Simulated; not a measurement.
The numbers below are computed, except where a source is named.
Po4+, configuration [Hg].

Code: a radial shooting solver on a logarithmic mesh with Libxc functionals. Model: scalar-relativistic Kohn-Sham, exchange-only r2SCAN, spin-unpolarised, spherical densities, finite nucleus; meta-GGA in the generalised Kohn-Sham scheme; Fermi nuclear charge, rms radius 5.5628 fm.

Energy parts (eV):
| part | energy |
|---|---|
| total | -603544.59 |
| kinetic | 686704.91 |
| electron-nucleus | -1507055.74 |
| Hartree | 227611.04 |
| exchange | -10804.79 |

Orbitals (lengths in bohr, moments of r in powers of bohr; r(max) is where P^2 peaks):
orbital  occ.  eigenvalue (eV)       <r^4>      <r>    r(max)      <r^2>
1s          2        -93365.04   3.139e-07  0.01554  0.009479  0.0003357
2s          2        -16916.40  0.00004481  0.06538   0.05523   0.005074
2p          6        -14437.04  0.00003782  0.05968   0.04622   0.004360
3s          2        -4148.730    0.001596   0.1686    0.1557    0.03253
3p          6        -3439.770    0.001804   0.1710    0.1564    0.03392
3d         10        -2736.091    0.001389   0.1552    0.1277    0.02816
4s          2        -1003.424     0.03422   0.3700    0.3495     0.1544
4p          6        -770.0486     0.04611   0.3949    0.3694     0.1771
4d         10        -504.9111     0.06117   0.4140    0.3748     0.1976
5s          2        -214.6593      0.7819   0.8131    0.7547     0.7398
4f         14        -214.3932     0.09171   0.4290    0.3356     0.2191
5p          6        -148.3848       1.341   0.9220    0.8399     0.9563
5d         10         -73.0894       3.730    1.155    0.9937      1.529
6s          2         -52.6336       22.55    1.889     1.729      3.980
6p          0         -37.5667       45.91    2.256     2.060      5.672

The highest occupied level is 6s at -52.634 eV. The density falls to 0.001 e/bohr^3 at r = 3.29 bohr.

The calculation behind this took 0.14 s on one thread (processor not recorded).
